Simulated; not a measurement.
Reactions of H$_{2}$MgOS (`[OH][Mg][SH]`).

Program: an electronic-structure code. Geometries: PBE0-D4/def2-TZVP. ΔE: electronic, gas phase. CBS: MP2 limit from def2 TZ/QZ plus the TZ coupled-cluster correction, frozen cores. This one scheme is used for every species. Functionals use def2-TZVPP. B3LYP here is the variant with VWN-RPA as its local correlation; programs differ in this. Elements past krypton have def2 core potentials. For Br, Ga, Ge, Mg, Sb outer-core shells are correlated without core-valence functions, which leaves a few kJ/mol of doubt a bond. Scalar relativity is left out up to krypton. One conformer a species, not always the lowest.

```tsv
reaction	CCSD(T)/CBS(def2) (kJ/mol)
`[OH][Mg][SH]` + `CNC` → `C[N](C)[Mg][SH]` + H₂O	71
`[OH][Mg][SH]` + `[SiH3]N[SiH3]` → `[OH][Mg][N]([SiH3])[SiH3]` + H₂S	33
`[OH][Mg][SH]` + `CC#C[SiH3]` → `[CH3][Mg][OH]` + `[SiH3]C#CS`	163
`[OH][Mg][SH]` + `C[O][Ga]([SH])[Br]` → `[OH][Mg][Br]` + `C[O][Ga]([SH])[SH]`	-36
`[OH][Mg][SH]` + `N[CH]([SiH3])[SbH2]` → `[NH2][Mg][OH]` + `[SiH3][CH](S)[SbH2]`	33
`[OH][Mg][SH]` + `CCBCC` → `C[CH2][Mg][OH]` + `CCBS`	?
`[OH][Mg][SH]` + NH₃ → `[NH2][Mg][SH]` + H₂O	61
`[OH][Mg][SH]` + CH₃OH → `C[O][Mg][OH]` + H₂S	16
`[OH][Mg][SH]` + HBr → `[OH][Mg][Br]` + H₂S	?
`[OH][Mg][SH]` + `C[S][Ge][F]` → `[F][Mg][SH]` + `C[S][Ge][OH]`	?
```

Q: Fill in the missing values. (An estimate is asked.)

A: Computed: `[OH][Mg][SH]` + `CCBCC` → `C[CH2][Mg][OH]` + `CCBS`: +64.6 kJ/mol; `[OH][Mg][SH]` + HBr → `[OH][Mg][Br]` + H₂S: -76.4 kJ/mol; `[OH][Mg][SH]` + `C[S][Ge][F]` → `[F][Mg][SH]` + `C[S][Ge][OH]`: -31.2 kJ/mol.

Largest T1 diagnostic: 0.015, for `C[S][Ge][F]`.

Wall times of runs on species here (2 to 16 atoms): PBE0-D4/def2-TZVPP single point (27 runs), 0.2 to 14 s each on 2 to 4 threads; PBE0-D4/def2-TZVP vibrational analysis (24 runs), 0.8 s to 6.5 min each on 2 to 4 threads, plus one NVIDIA H100 GPU for one of the runs. They ran on various AMD EPYC, Arm Neoverse and Intel Xeon processors (where recorded). Some hosts and some GPUs were shared, and the program was a development build.
